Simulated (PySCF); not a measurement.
Predicted microwave data (CAM-B3LYP/def2-SVPD in PySCF (dipole) on a GFN2-xTB geometry, gas phase) for one isomer of C5H3FO:

```
Rotational constants : A = 4334, B = 1729, C = 1424 MHz
Dipole components    : |μa| = 1.08 D, |μb| = 0.36 D, |μc| = 1.13 D
Inertial defect      : -53.93 u·Å²
κ                    : -0.79
```

**Question.** Which candidate fits, each taken in the one conformer that was computed?
A. `C=C(F)C#CC=O`
B. `[CH:1]#[C:2][C:3](=[O:4])/[CH:5]=[CH:6]\[F:7]` with C2–C3–C5–C6 0°
C. `[CH:1]#[C:2][CH2:3][C:4]([F:5])=[C:6]=[O:7]` with C2–C3–C4–F5 80°

**Answer.** C. It is C#CCC(F)=C=O, an asymmetric top, point group C1. The candidates at the same level (rigid rotor, commonest isotopes):

| SMILES | A (MHz) | B (MHz) | C (MHz) | μa (D) | μb (D) | μc (D) | Δ (u·Å²) | point group | rotor |
| --- | --- | --- | --- | --- | --- | --- | --- | --- | --- |
| C=C(F)C#CC=O | 9092 | 1098 | 979.9 | 2.22 | 0.02 | 0.00 | 0.00 | Cs | near-prolate asymmetric top |
| C#CCC(F)=C=O | 4334 | 1729 | 1424 | 1.08 | 0.36 | 1.13 | -53.93 | C1 | asymmetric top |
| C#CC(=O)/C=C\F | 3745 | 2589 | 1531 | 3.16 | 0.34 | 0.00 | 0.00 | Cs | asymmetric top |

`C#CC(=O)/C=C\F` has B 50 % too high; `C=C(F)C#CC=O` has A 110 % too high. No structure here is proved a minimum.

Run times: 3 timed runs behind this (TDDFT CAM-B3LYP/def2-SVPD; inputs of 10 atoms) took 23 to 41 s of wall time each, on one thread of various Arm Neoverse and Intel Xeon processors. The hosts were shared with other jobs.
